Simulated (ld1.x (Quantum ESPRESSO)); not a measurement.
## Logarithmic derivatives: hydrogen, TM

H (Z = 1), norm-conserving Troullier–Martins (Kleinman–Bylander form), made with ld1.x (Quantum ESPRESSO) 7.5 (PBE, scalar-relativistic). Core none, reference 1s1. Waves: 2p channel at -0.05 Ry: rc 1.45 bohr; 1s (bound): rc 1.35 bohr. Local part: the s channel. Core correction: none.

The phase is arctan(r·u′/u) with u = r·R(r), unwrapped; energies in Ry, scanned from -2 to 5 Ry. A pole is an energy at which the radial function vanishes at the test radius. The pseudo phase is shifted by a multiple of π to meet the all-electron one at the reference energy, and phase errors are pseudo minus all-electron; the curves can meet again beyond the range given. Levels narrower than the energy grid can be missing from the lists of poles.

| channel | radius (bohr) | reference energy (Ry) | poles, all-electron | poles, pseudo | unbroken range about the reference energy with phases within 0.05 rad | phase error 1 Ry above the reference energy (rad) |
| --- | --- | --- | --- | --- | --- | --- |
| s | 1.60 | -0.48 | 1.14 | 1.16 | below 4.1 | +0.003 |
| p | 1.60 | -0.05 | none | none | the whole range | -0.001 |

Phases in the s channel:

```tsv
E (Ry)	all-electron	pseudo
-2.00	0.985	0.986
-1.76	0.914	0.915
-1.52	0.815	0.817
-1.28	0.671	0.673
-1.04	0.453	0.454
-0.80	0.122	0.123
-0.56	-0.310	-0.310
-0.32	-0.722	-0.722
-0.08	-1.020	-1.019
0.16	-1.216	-1.214
0.40	-1.347	-1.345
0.64	-1.441	-1.438
0.88	-1.512	-1.508
1.12	-1.567	-1.563
1.36	-1.614	-1.609
1.60	-1.654	-1.648
1.84	-1.691	-1.684
2.08	-1.725	-1.717
2.32	-1.758	-1.748
2.56	-1.791	-1.779
2.80	-1.825	-1.810
3.04	-1.861	-1.843
3.28	-1.899	-1.878
3.52	-1.943	-1.917
3.76	-1.993	-1.960
4.00	-2.052	-2.010
4.24	-2.123	-2.068
4.48	-2.211	-2.139
4.72	-2.324	-2.226
4.96	-2.468	-2.335
```

Timing: the calculation behind this needed 0.22 s of wall time on one thread (processor not recorded).
